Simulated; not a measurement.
Series GaH2X: HSE06-D4/def2-TZVP single points on relaxed structures, gas phase. Binding counts from free atoms in the multiplicity of their measured ground term, without zero-point energy. The structures are stationary points that may keep the symmetry of their start.

```csv
species,atoms,state,geometry,HOMO (eV),LUMO (eV),gap (eV),binding per atom (eV),point group (within 0.1 Å)
GaH2(SMe) (CH5GaS),8,singlet,PBE0-D4/def2-TZVP,-6.72,-1.72,5.00,3.16,–
GaH2Et (C2H7Ga),10,singlet,PBE0-D4/def2-SVP,-7.09,-1.80,5.29,3.43,–
GaH2(CH2SiH3) (CH7GaSi),10,singlet,PBE0-D4/def2-SVP,-7.62,-1.95,5.67,3.06,–
GaH2(OEt) (C2H7GaO),11,singlet,r2SCAN-D4/def2-SVP,-7.42,-1.56,5.85,3.58,–
GaH2(NMe2) (C2H8GaN),12,singlet,r2SCAN-D4/def2-SVP,-5.93,-1.19,4.74,3.50,C2v
GaH2(iPr) (C3H9Ga),13,singlet,PBE0-D4/def2-SVP,-6.76,-1.78,4.98,3.62,–
```

The gap (eV) runs from 4.74 (GaH2(NMe2)) to 5.85 (GaH2(OEt)).

Time and hardware: 18 of the runs behind this (inputs of 8 to 13 atoms) took 1.4 s to 1.8 min of wall time each (median 3.9 s), on 4 threads of various Arm Neoverse and Intel Xeon processors. The hosts were shared, and the program was a development build.
